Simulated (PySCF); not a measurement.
C5H16N2Si2.
Numbering: `[CH3:1][CH2:2][C:3]([CH3:4])([CH3:5])[N:6]1[SiH2:7][NH:8][SiH2:9]1` (hydrogens: H10, H11, H12 on C1; H13, H14 on C2; H15, H16, H17 on C4; H18, H19, H20 on C5; H21, H22 on Si7; H23 on N8; H24, H25 on Si9)

The same species was optimised twice, with GFN2-xTB and with PBE0-D3(BJ)/def2-SVP (PySCF), and the same property calculations (PySCF, gas phase) were run on both structures.

```
      coordinate  GFN2-xTB  PBE0-D3(BJ)/def2-SVP  change
       C3–N6 (Å)     1.438                 1.456  +0.018
      N6–Si9 (Å)     1.742                 1.752  +0.010
      N6–Si7 (Å)     1.746                 1.755  +0.009
      Si7–N8 (Å)     1.737                 1.745  +0.008
      N8–Si9 (Å)     1.738                 1.745  +0.007
       C3–C4 (Å)     1.539                 1.532  -0.007
       C1–C2 (Å)     1.523                 1.519  -0.004
       C3–C5 (Å)     1.530                 1.529  -0.001
       C2–C3 (Å)     1.542                 1.541  -0.001
  Si7–N6–Si9 (°)      96.6                  92.9    -3.7
   N6–Si7–N8 (°)      83.1                  86.8    +3.7
   N6–Si9–N8 (°)      83.2                  86.8    +3.6
  Si7–N8–Si9 (°)      97.0                  93.5    -3.5
   C3–N6–Si9 (°)     131.6                 133.5    +1.9
    C1–C2–C3 (°)     113.7                 115.5    +1.8
   C3–N6–Si7 (°)     130.9                 132.6    +1.7
    C5–C3–N6 (°)     109.6                 108.8    -0.8
 C1–C2–C3–C4 (°)      -178                  -179      -1
C2–C3–N6–Si7 (°)        49                    49       0
```

Rotational constants: A = 1640, B = 930.5, C = 830.8 MHz (GFN2-xTB) against A = 1648, B = 905.1, C = 809.2 MHz (PBE0-D3(BJ)/def2-SVP). Point groups within 0.08 Å: C1 and C1.

On the GFN2-xTB structure: HOMO (eV) -6.44 [PBE0/pcSseg-1]; LUMO (eV) -0.21 [PBE0/pcSseg-1]; dipole (D) 0.15 [PBE0/pcSseg-1]; GIAO shielding of C1 (ppm) 176.4 [PBE0/pcSseg-1]; GIAO shielding of C2 (ppm) 144.8 [PBE0/pcSseg-1]; GIAO shielding of C3 (ppm) 135.1 [PBE0/pcSseg-1]; GIAO shielding of C4/C5 (mean) (ppm) 154.5 [PBE0/pcSseg-1]; GIAO shielding of N6 (ppm) 211.8 [PBE0/pcSseg-1]; GIAO shielding of Si7/Si9 (mean) (ppm) 372.4 [PBE0/pcSseg-1]; GIAO shielding of N8 (ppm) 263.1 [PBE0/pcSseg-1].

Task: What do these properties become on the PBE0-D3(BJ)/def2-SVP structure?

Result: 
```tsv
property	level	on GFN2-xTB	on PBE0-D3(BJ)/def2-SVP	change
HOMO (eV)	PBE0/pcSseg-1	-6.44	-6.67	-0.23
LUMO (eV)	PBE0/pcSseg-1	-0.21	-0.12	+0.09
dipole (D)	PBE0/pcSseg-1	0.15	0.16	+0.01
energy, GFN2-xTB geometry as zero (kcal/mol)	PBE0/pcSseg-1	0.0	-4.1	-4.1
GIAO shielding of C1 (ppm)	PBE0/pcSseg-1	176.4	174.2	-2.2
GIAO shielding of C2 (ppm)	PBE0/pcSseg-1	144.8	144.1	-0.7
GIAO shielding of C3 (ppm)	PBE0/pcSseg-1	135.1	132.8	-2.3
GIAO shielding of C4/C5 (mean) (ppm)	PBE0/pcSseg-1	154.5	153.4	-1.1
GIAO shielding of N6 (ppm)	PBE0/pcSseg-1	211.8	215.5	+3.7
GIAO shielding of Si7/Si9 (mean) (ppm)	PBE0/pcSseg-1	372.4	374.2	+1.8
GIAO shielding of N8 (ppm)	PBE0/pcSseg-1	263.1	261.4	-1.7
```

The heavy atoms differ by 0.045 Å rms after alignment. Among bonds between heavy atoms C3–N6 changes most (+0.018 Å). Changes are differences of the printed values. Neither structure is proved a minimum here.

Shape of the structure used: `[CH3:1][CH2:2][C:3]([CH3:4])([CH3:5])[N:6]1[SiH2:7][NH:8][SiH2:9]1`: C1–C2–C3–C4 -179°, C2–C3–N6–Si7 49°.

Wall-clock times with 25 atoms in the input: PBE0/pcSseg-1 NMR shielding (2 runs), 53 to 72 s each; PBE0-D3(BJ)/def2-SVP geometry optimisation, 4.5 min. They ran on one thread of AMD EPYC 7R43 (where recorded). Each time covers all that its run computed. Some hosts were shared with other jobs, which can slow a run.
